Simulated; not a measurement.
Reactions of `[CH3][Al]([SiH3])[Br]`.

Gas-phase electronic energies from the program, PBE0-D4/def2-TZVP geometries. CCSD(T)/CBS adds triple-zeta CCSD(T) − MP2 to the extrapolated MP2 energy (def2 sets, frozen cores). This one scheme is used for every species. Functionals use def2-TZVPP. For Br, Ga, Li outer-core shells are correlated without core-valence functions, which leaves a few kJ/mol of doubt a bond. Scalar relativity is left out up to krypton. Each species was taken in one conformer, which may not be the lowest. Close contacts that the SMILES don't draw, and that count in the energies: H···Al 1.98 Å in `[CH3][AlH][SiH2]S[SiH3]`.

| reaction | CCSD/CBS(def2) (eV) | MP2/CBS(def2) (eV) | PBE-D4 (eV) | CCSD(T)/CBS(def2) (eV) |
| --- | --- | --- | --- | --- |
| `[CH3][Al]([SiH3])[Br]` + `N=CCl` → `N=C([SiH3])Cl` + `[CH3][AlH][Br]` | 0.04 | -0.05 | 0.13 | 0.02 |
| `[CH3][Al]([SiH3])[Br]` + `[SiH3][SiH2]S` → `[CH3][Al]([SH])[Br]` + trisilane | -0.68 | -0.71 | -0.65 | -0.68 |
| `[CH3][Al]([SiH3])[Br]` + `OC[SiH2]Cl` → `[CH3][Al]([OH])[Br]` + `[SiH3]C[SiH2]Cl` | -2.68 | -2.86 | -2.35 | -2.67 |
| `[CH3][Al]([SiH3])[Br]` + `OC[SiH2]Cl` → `[CH3][Al]([Cl])[Br]` + `OC[SiH2][SiH3]` | -0.60 | -0.61 | -0.57 | -0.60 |
| `[CH3][Al]([SiH3])[Br]` + `[Li][Cl]` → `[CH3][Al]([SiH3])[Cl]` + `[Li][Br]` | -0.12 | -0.11 | -0.11 | -0.12 |
| `[CH3][Al]([SiH3])[Br]` + `[CH3][AlH][SiH2]S` → `[CH3][AlH][Br]` + `[CH3][AlH][SiH2]S[SiH3]` | -0.70 | -0.88 | -0.69 | -0.74 |
| `[CH3][Al]([SiH3])[Br]` + `O[BH][GaH2]` → `[CH3][Al]([SiH3])[BH]O` + `[GaH2][Br]` | 0.59 | 0.63 | 0.50 | 0.57 |
| `[CH3][Al]([SiH3])[Br]` + `BB(O)S` → `BB([SiH3])S` + `[CH3][Al]([OH])[Br]` | -0.34 | -0.42 | -0.27 | -0.35 |
| `[CH3][Al]([SiH3])[Br]` + `C=N[SiH](N)Cl` → `[CH3][Al]([NH2])[Br]` + `C=N[SiH]([SiH3])Cl` | -0.27 | -0.30 | -0.30 | -0.28 |
| `[CH3][Al]([SiH3])[Br]` + `F[Si](F)(F)[SiH3]` → `[CH3][Al]([SiH3])[SiH3]` + `F[Si](F)(F)Br` | 0.83 | 0.84 | 0.78 | 0.82 |

Largest T1 diagnostic: 0.016, for `BB([SiH3])S`.

Wall times of runs on species here (2 to 14 atoms): PBE-D4/def2-TZVPP single point (28 runs), 0.45 to 8 s each on 2 to 4 threads, plus one NVIDIA H100 GPU for one of the runs; PBE0-D4/def2-TZVP vibrational analysis (24 runs), 4 s to 4.4 min each on 2 to 4 threads, plus one NVIDIA H100 GPU for one of the runs. They ran on various AMD EPYC, Arm Neoverse and Intel Xeon processors (where recorded). Some hosts and some GPUs were shared, so the times are rough. The program was a development build.
